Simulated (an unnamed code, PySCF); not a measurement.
Pulling on the B1–Cl4 bond in BClH2 (SMILES BCl) (multiplicity 1 held, fragments rigid). Energies count from the point at 1.742 Å.
Geometry at that point (charge 0, multiplicity 1):
```
atom    x (Å)    y (Å)    z (Å)
----  -------  -------  -------
B     -0.0167  -0.3990  -1.1183
H     -1.0656  -0.4900  -1.6631
H      1.0164  -0.6832  -1.6253
Cl     0.0078   0.1864   0.5224
```

R- and RO- levels are restricted; in cc, def2 and unpolarised 6-31G sets they are followed outwards from rest. Active spaces are followed from a long bond inwards. Curves can end on different states.

Correlated levels freeze the cores. Rows in 3-21G carry no dispersion term and start afresh at each structure.

Run with the unnamed code; PySCF for 3-21G rows. Values without a source in brackets are computed.

Energies in kJ/mol.

```csv
R (Å),R-HF/3-21G,R-PBE/cc-pV(T+d)Z,"CASSCF(6,4)/cc-pV(T+d)Z","FIC-MRCISD on CASSCF(6,4)/cc-pV(T+d)Z","FIC-MRCISD+Q on CASSCF(6,4)/cc-pV(T+d)Z"
1.394,334,254,281,266,267
1.568,73,45,55,48,48
1.742,0,0,0,0,0
1.916,7,26,20,27,27
2.091,47,81,71,84,85
2.352,129,176,161,184,185
2.613,217,265,247,277,279
3.049,352,382,357,397,400
3.484,460,460,417,467,472
4.007,556,517,443,499,506
4.704,640,555,451,509,516
5.575,697,575,452,510,518
```

Doubts at one or more of the structures used: a restricted determinant that unrestricted orbitals would lower (R-HF/3-21G, R-PBE/cc-pV(T+d)Z); active orbitals that take no part (CASSCF(6,4)/cc-pV(T+d)Z, FIC-MRCISD on CASSCF(6,4)/cc-pV(T+d)Z, FIC-MRCISD+Q on CASSCF(6,4)/cc-pV(T+d)Z).
